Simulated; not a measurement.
Two structures of C3H10Si, singlet, reached by relaxing down either side of one saddle point (PBE0-D4/def2-TZVP). Energies are electronic, without zero-point energy. Basis: def2-TZVPP and def2-QZVPP; cores frozen in the correlated methods. Extrapolation: Hartree–Fock as exp(−7.88 √X), correlation as X^−2.97. First:

```xyz
14
angstrom
Si -0.1484 0.4337 0.1636
C 1.6939 0.2790 0.4670
C -0.5170 0.3288 -1.6704
H -0.1972 -0.6345 -2.0776
H -0.6041 1.7654 0.6657
C -1.0757 -0.9037 1.0918
H 2.2471 1.0634 -0.0557
H 1.9263 0.3585 1.5319
H 2.0671 -0.6865 0.1138
H -1.5871 0.4359 -1.8644
H 0.0037 1.1153 -2.2224
H -0.8829 -0.8446 2.1659
H -0.7715 -1.8974 0.7508
H -2.1543 -0.8134 0.9400
```

Second:

Si1  (-1.277, 0.652, -0.181)
C2  (2.438, -0.027, 0.379)
C3  (-1.499, 0.586, -1.863)
H4  (1.841, 0.074, -0.528)
H5  (-1.035, 1.946, 0.499)
C6  (-1.306, -0.820, 0.954)
H7  (3.482, 0.187, 0.149)
H8  (2.085, 0.679, 1.131)
H9  (2.354, -1.044, 0.762)
H10  (-1.677, -0.342, -2.395)
H11  (-1.473, 1.479, -2.477)
H12  (-0.356, -0.916, 1.485)
H13  (-1.480, -1.732, 0.382)
H14  (-2.096, -0.722, 1.703)
(Å)

Task: Which bonds change from the first to the second?

Result: C₃H₁₀Si (C[SiH](C)C) → C₂H₆Si (C=[SiH]C) + CH₄; bonds formed: C2–H4; bonds broken: Si1–C2, C3–H4.

Task: Give the saddle point's structure and its height above each. (Judge from chemistry; the value comes from the calculation.)

Result: The calculation gives: 4.119 eV above the first and 1.924 eV above the second (CCSD(T) at an estimated basis limit (MP2 extrapolated from triple and quadruple zeta, plus CCSD(T) − MP2 in triple zeta)).
Si1  (-0.519, 0.543, 0.030)
C2  (1.633, 0.081, 0.157)
C3  (-0.694, 0.459, -1.705)
H4  (0.802, 0.163, -0.906)
H5  (-0.403, 1.847, 0.738)
C6  (-1.113, -0.834, 1.126)
H7  (2.425, 0.638, -0.351)
H8  (1.571, 0.488, 1.173)
H9  (1.881, -0.980, 0.208)
H10  (-1.167, -0.401, -2.170)
H11  (-0.649, 1.352, -2.319)
H12  (-0.604, -0.862, 2.090)
H13  (-0.980, -1.796, 0.625)
H14  (-2.184, -0.697, 1.305)
(Å)

The T1 diagnostic stays at or below 0.012. The restricted Hartree–Fock reference is unstable towards an unrestricted one at one or more of these structures.

For scale, one of the runs: CCSD(T)/def2-TZVPP, 275 basis functions, launched by `dft run in.yaml --threads 4 --pin off --events-out ev --progress --plain --max-ram 9574MiB`. Hardware: 4 CPU threads of an Arm Neoverse V1, shared host. Wall time 2.7 min; peak host memory 7.4 GiB.
